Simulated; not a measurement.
C2H3FGeO (`F/C=[C]1\[O][GeH2]1`), charge 0, multiplicity 1.

Problem. Give a relaxed structure at PBE0-D4/def2-TZVP. (An estimate is asked.)

Solution. Computed: 
```xyz
8

F     1.2464    2.0352    1.2156
C     0.2149    1.5021    0.5418
C     0.1998    0.2363    0.1689
O     1.0485   -0.8185    0.2922
Ge   -0.5114   -1.2823   -0.6278
H    -0.5890    2.1937    0.3362
H    -1.3727   -2.2585    0.1637
H    -0.2366   -1.6079   -2.0906
```
Point group Cs.

Wall-clock time of a run on this molecule (8 atoms): PBE0-D4/def2-TZVP relaxation, 27 s. It ran on 4 threads of Arm Neoverse V2. The host was shared, and the program was a development build.
